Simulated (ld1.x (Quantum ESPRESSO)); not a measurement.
LDA (PZ) PAW dataset for Er, scalar-relativistic all-electron reference.

Er (Z = 68), PAW, made with ld1.x (Quantum ESPRESSO) 7.5 (LDA (PZ), scalar-relativistic). Core [Kr], reference 4d10 4f12 5s2 5p6 5d1 6s1 6p0. Waves: 5s (bound): rcut 1.60, rcutus 1.75 bohr; 6s (bound): rcut 1.60, rcutus 1.75 bohr; 5p (bound): rcut 2.50, rcutus 3.15 bohr; 6p (bound, empty): rcut 2.50, rcutus 3.15 bohr; 4d (bound): rcut 0.85, rcutus 1.00 bohr; 5d (bound): rcut 0.85, rcutus 1.00 bohr; 4f (bound): rcut 0.65, rcutus 0.70 bohr; 4f channel at 0.15 Ry: rcut 0.65, rcutus 0.70 bohr. Local part: all-electron potential smoothed inside 1.65 bohr (lloc = -1). Core correction: a·sin(br)/r model core inside 0.55 bohr. Augmentation charge: PSQ, radius 0.55 bohr.

All-electron outer shells of the reference configuration (LDA (PZ), scalar-relativistic, ld1.x):

| shell | level (eV) | outermost node (bohr) | outermost maximum (bohr) |
| --- | --- | --- | --- |
| 4s | -424.46 | 0.27 | 0.47 |
| 4p | -313.41 | 0.27 | 0.49 |
| 4d | -164.67 | 0.25 | 0.51 |
| 5s | -51.38 | 0.60 | 1.11 |
| 5p | -25.94 | 0.65 | 1.28 |
| 6s | -3.90 | 1.52 | 3.34 |
| 4f | -2.80 | – | 0.51 |
| 6p | -1.25 | 1.88 | 4.92 |
| 5d | -0.91 | 0.73 | 2.21 |

(1) Does this generation succeed?

Answers

(1) No. ld1.x (Quantum ESPRESSO) 7.5 stopped with "new_paw_hamiltonian: negative rho": the spherical valence density built from the smooth waves and the augmentation charge turned negative at some radius.

Time and hardware: the run behind this lasted 0.24 s of wall time on one thread (processor not recorded).
